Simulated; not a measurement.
Coupled-cluster diagnostics for Na₃Cl₂.

Geometry of the doublet (PBE0-D4/def2-SVP):

```
atom   x (Å)   y (Å)   z (Å)
 Na1  -1.778  -0.233  -0.718
 Na2   1.463  -0.444  -1.173
 Na3   0.305   0.647   1.811
 Cl4  -0.018  -1.664   0.644
 Cl5   0.028   1.695  -0.564
```

Correlated methods freeze 13 core orbitals; core or outer-core shells of Na are correlated, in sets that lack core-valence functions. Another isomer (doublet) lies 0.15 eV lower at PBE0-D4/def2-TZVP; other spin states weren't run for this one.

Task: Estimate the CCSD(T) correlation energy, the shares of MP2 and (T), T1 and the reference's ⟨S²⟩ for: charge 0, doublet, own geometry in def2-SVP; and the rough time on 4 threads of Arm Neoverse V2 on a shared host.

Result: 
```csv
state,basis,correlation (eV),MP2 share (%),(T) share (%),T1,⟨S²⟩ (pure),wall time,remarks
"charge 0, doublet, own geometry",def2-SVP,-8.852,90.7,1.8,0.011,0.75 (0.75),7 s,flagged by the program
```
Customary marks for T1 are 0.02 (closed shells), 0.045 (open shells) and about 0.05 (3d metals). T1 stays under 0.02 throughout.
